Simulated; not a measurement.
Problem. Valence configurations of Sg I (all share [Rn]). Calculated with a radial shooting solver on a logarithmic mesh with Libxc functionals: Dirac Kohn-Sham, PBE, spin-unpolarised, spherical densities, finite nucleus; open shells fill j = l - 1/2 first; Fermi nuclear charge, rms radius 5.97 fm (estimated from 0.836 A^(1/3) + 0.57 fm). Order these by energy: 5f14 6d6; 5f14 6d4 7s1.5 7p0.5; 5f13 6d5 7s2; 5f14 6d4.5 7s0.5 7p1; 5f13.5 6d4.5 7s2; 5f14 6d4 7s2; 5f12 6d4 7s2 7p2; 5f14 6d4.5 7s1.5; 5f13 6d4 7s2 7p1; 5f14 6d4 7s1 7p1.

Solution. From the lowest, in eV above it: 5f14 6d4 7s2 0.000; 5f14 6d4.5 7s1.5 1.936; 5f14 6d4 7s1.5 7p0.5 2.244; 5f14 6d4 7s1 7p1 4.534; 5f14 6d4.5 7s0.5 7p1 6.394; 5f14 6d6 7.939; 5f13.5 6d4.5 7s2 12.480; 5f13 6d5 7s2 26.115; 5f13 6d4 7s2 7p1 27.898; 5f12 6d4 7s2 7p2 63.049. NIST lists [Rn] 5f14 6d4 7s2 as the ground configuration; this level of theory agrees among the configurations tried. The energies are those of spherical spin-averaged densities, not of single terms.

Cost: 10 timed runs behind this took 0.2 to 0.23 s of wall time each (median 0.21 s), on one thread of Arm Neoverse V2. The hosts were shared with other jobs, which can slow a run.
